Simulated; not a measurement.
The rhenium ion Re3+, configuration [Kr] 4d10 4f14 5p6 5d4 6s2 (not the ground configuration). Method: Dirac Kohn-Sham, PBE, spin-unpolarised, spherical densities, finite nucleus; open shells fill j = l - 1/2 first; Fermi nuclear charge, rms radius 5.3698 fm; computed with a radial shooting solver on a logarithmic mesh with Libxc functionals.

Unscreened Slater integrals over Kohn-Sham orbitals (eV). Large and small components are both included. Empty in this configuration: 5d5/2.

\begin{tabular}{lr}
integral & value \\ \hline
F0(6s1/2,6s1/2) & 10.269 \\
F0(6s1/2,5d3/2) & 11.920 \\
G2(6s1/2,5d3/2) & 2.7455 \\
F0(6s1/2,5p3/2) & 12.469 \\
G1(6s1/2,5p3/2) & 1.1855 \\
F0(6s1/2,4f7/2) & 13.419 \\
G3(6s1/2,4f7/2) & 0.50316 \\
F0(6s1/2,5d5/2) & 11.856 \\
G2(6s1/2,5d5/2) & 2.9181 \\
F0(5d3/2,5d3/2) & 16.133 \\
F2(5d3/2,5d3/2) & 8.5169 \\
F0(5d3/2,5p3/2) & 17.918 \\
F2(5d3/2,5p3/2) & 9.1605 \\
G1(5d3/2,5p3/2) & 11.269 \\
G3(5d3/2,5p3/2) & 7.0132 \\
F0(5d3/2,4f7/2) & 20.544 \\
F2(5d3/2,4f7/2) & 5.2281 \\
G3(5d3/2,4f7/2) & 1.7704 \\
G5(5d3/2,4f7/2) & 1.3984 \\
F0(5d3/2,5d5/2) & 15.935 \\
F2(5d3/2,5d5/2) & 8.4089 \\
G2(5d3/2,5d5/2) & 8.4003 \\
G4(5d3/2,5d5/2) & 5.6150 \\
F0(5p3/2,5p3/2) & 20.601 \\
F2(5p3/2,5p3/2) & 11.154 \\
F0(5p3/2,4f7/2) & 25.217 \\
F2(5p3/2,4f7/2) & 8.0135 \\
G2(5p3/2,4f7/2) & 3.2927 \\
G4(5p3/2,4f7/2) & 2.7287 \\
F0(5p3/2,5d5/2) & 17.633 \\
F2(5p3/2,5d5/2) & 8.9209 \\
G1(5p3/2,5d5/2) & 10.826 \\
G3(5p3/2,5d5/2) & 6.7387 \\
F0(4f7/2,4f7/2) & 43.392 \\
F2(4f7/2,4f7/2) & 21.191 \\
F4(4f7/2,4f7/2) & 13.413 \\
F6(4f7/2,4f7/2) & 9.6842 \\
F0(4f7/2,5d5/2) & 20.102 \\
F2(4f7/2,5d5/2) & 4.9895 \\
F4(4f7/2,5d5/2) & 2.3902 \\
G1(4f7/2,5d5/2) & 1.8091 \\
G3(4f7/2,5d5/2) & 1.6561 \\
G5(4f7/2,5d5/2) & 1.3125 \\
F0(5d5/2,5d5/2) & 15.745 \\
F2(5d5/2,5d5/2) & 8.3146 \\
F4(5d5/2,5d5/2) & 5.5568 \\
\end{tabular}

The run behind this took 0.21 s on one thread of Arm Neoverse N1. The host was shared with other jobs.
